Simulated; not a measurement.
The numbers below are computed, except where a source is named.
Species: the berkelium ion Bk2.5+. Configuration: [Rn] 5f7.5 6d1 (fractional occupations, a model configuration). Code: a radial shooting solver on a logarithmic mesh with Libxc functionals. Model: Dirac Kohn-Sham, PBE, spin-unpolarised, spherical densities, point nucleus; open shells are shared between the two j in proportion to 2j + 1.

Normalised radial functions P(r) = r R(r) (large component), r in bohr:

```
   r/bohr * 6s1/2, o 5f5/2, + 6d5/2 (the largest magnitude, 1.04, reaches the edge; | marks zero, & curves that meet)
 0.001112                             & *
 0.001768                             &  *
 0.002789                             &  *
 0.004436                             &   *
 0.006999                             &  *
  0.01113                             &*
  0.01756                           * &
  0.02793                        *    o+
  0.04442                         *   |o+
  0.07009                             |  o&
   0.1115                             |  +   &
   0.1759                       *   + |            o
   0.2797                      * +    |          o
   0.4413                       o     |  +          *
   0.7019     o                       *       +
    1.116  *  o                  +    |
    1.761           +*   o            |
    2.801              +          o*  |
     4.42                       +    o*
    7.029                            +&
```

6s1/2: eigenvalue -78.558 eV, 5 radial nodes at r = 0.0139, 0.0581, 0.150, 0.328, 0.702 bohr, <r> = 1.31 bohr, 90 % of the charge inside 1.86 bohr. 5f5/2: eigenvalue -29.323 eV, 1 radial node at r = 0.389 bohr, <r> = 1.14 bohr, 90 % of the charge inside 1.80 bohr. 6d5/2: eigenvalue -19.095 eV, 3 radial nodes at r = 0.147, 0.385, 0.969 bohr, <r> = 2.47 bohr, 90 % of the charge inside 3.69 bohr.

Time and hardware: the calculation behind this took 0.24 s (wall time) on one thread (processor not recorded).
